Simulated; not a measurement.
Values are calculated unless marked as measured or tabulated.
P, configuration [Ne] 3s2 3p3. Level of theory: scalar-relativistic Kohn-Sham, r2SCAN, spin-polarised, spherical densities, finite nucleus; open shells are filled with parallel spins first; meta-GGA in the generalised Kohn-Sham scheme; Fermi nuclear charge, rms radius 3.1889 fm (a radial shooting solver on a logarithmic mesh with Libxc functionals).

Local quantities along the radius. ELF = 1/(1 + alpha^2) is the electron localisation function; alpha = (tau - tau_W)/tau_unif compares the Pauli kinetic energy density with that of the uniform gas (summed over spins). tau is taken from the large components.

r (bohr)    ELF     alpha
0.00335   1.000  0.009532
0.004293  1.000  0.009779
0.005502  1.000   0.01017
0.00705   1.000   0.01076
0.009035  1.000   0.01160
0.01158   1.000   0.01282
0.01484   1.000   0.01462
0.01901   1.000   0.01733
0.02436   1.000   0.02160
0.03122   0.999   0.02868
0.04001   0.998   0.04132
0.05127   0.996   0.06592
0.0657    0.986    0.1191
0.08419   0.942    0.2472
0.1079    0.752    0.5748
0.1383    0.373     1.296
0.1772    0.215     1.913
0.227     0.346     1.376
0.2909    0.660    0.7170
0.3728    0.830    0.4520
0.4777    0.866    0.3935
0.6122    0.792    0.5119
0.7845    0.380     1.276
1.005     0.085     3.289
1.288     0.353     1.355
1.651     0.839    0.4374
2.116     0.889    0.3540
2.711     0.831    0.4503
3.474     0.649    0.7347
4.452     0.298     1.534
5.705     0.052     4.263
7.311     0.004     16.29

On this mesh the ELF has minima near r = 0.18, 1.0 bohr, which separate the shells, and maxima near 0.48 (0.87), 2.1 (0.89).

Cost: the run behind this took 0.21 s (wall time) on one thread (processor not recorded).
